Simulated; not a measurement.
Reactions of BrCl₂Ga, SMILES `[Cl][Ga]([Cl])[Br]`.

Program: an electronic-structure code. Geometries: PBE0-D4/def2-TZVP. ΔE: electronic, gas phase. CBS: MP2 limit from def2 TZ/QZ plus the TZ coupled-cluster correction, frozen cores. This one scheme is used for every species. Functionals use def2-TZVPP. For Br, Ga outer-core shells are correlated without core-valence functions, which leaves a few kJ/mol of doubt a bond. Scalar relativity is left out up to krypton. Each species was taken in one conformer, which may not be the lowest.

| reaction | PBE-D4 (kJ/mol) | MP2/CBS(def2) (kJ/mol) | PBE0-D4 (kJ/mol) | B2PLYP (kJ/mol) | CCSD(T)/CBS(def2) (kJ/mol) |
| --- | --- | --- | --- | --- | --- |
| `[Cl][Ga]([Cl])[Br]` + `CO[SiH](O)S` → `[OH][Ga]([Cl])[Br]` + `CO[SiH](S)Cl` | 52 | 55 | 59 | 60 | 58 |
| `[Cl][Ga]([Cl])[Br]` + CH₃OH → `C[O][Ga]([Cl])[Cl]` + HBr | 68 | 69 | 74 | 66 | 66 |
| `[Cl][Ga]([Cl])[Br]` + NH₃ → `[NH2][Ga]([Cl])[Br]` + HCl | 68 | 62 | 69 | 66 | 61 |
| `[Cl][Ga]([Cl])[Br]` + `C[SiH2]BO` → `[OH][Ga]([Cl])[Br]` + `C[SiH2]BCl` | 92 | 89 | 97 | 95 | 91 |

Largest T1 diagnostic: 0.013, for `C[SiH2]BO`.

Wall times of runs on species here: PBE0-D4/def2-TZVP vibrational analysis (11 runs), 1.5 s to 3.5 min each. They ran on 2 to 4 threads of various AMD EPYC, Arm Neoverse and Intel Xeon processors (where recorded), plus one NVIDIA H100 GPU for one of the runs. Some shared hosts and GPUs; development build.
